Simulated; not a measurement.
The input (input.yaml):

```yaml
crystal:
  periodic: [false, false, false]
  atoms:
    - { symbol: Mg, position_ang: [-1.175023, -0.78755, -0.704398] }
    - { symbol: O, position_ang: [-0.987028, -1.044077, 1.147935] }
    - { symbol: Cl, position_ang: [-2.186431, -1.175954, -2.624038] }
    - { symbol: H, position_ang: [-0.059657, -0.231283, 0.843959] }
    - { symbol: Si, position_ang: [1.082205, 0.886491, -0.083414] }
    - { symbol: H, position_ang: [-1.164616, -1.381185, 2.035232] }
    - { symbol: H, position_ang: [2.047957, 0.308084, -1.073212] }
    - { symbol: H, position_ang: [1.879207, 1.261108, 1.12826] }
    - { symbol: H, position_ang: [0.563484, 2.164366, -0.670425] }
basis:
  gaussian: { orbitals: def2-SVP }
hamiltonian:
  xc: b3lyp
  dispersion: d4
md:
  timestep: 0.5
  n_steps: 200
  ensemble: nve
  temperature: 300.0
  initial_velocities: maxwell_boltzmann
  seed: 5409
```

Launched with:

```bash
$ dft run input.yaml --threads 2 --pin off --max-ram 3072MiB --backend cpu --events-out ev --progress --plain --runs-dir out
```

Hardware: 2 threads of Arm Neoverse V2, on a shared host.

Task: Roughly how long does this run take, and how much memory?

Result: 6.5 min, with a peak of 0.18 GiB, for 201 ionic steps.
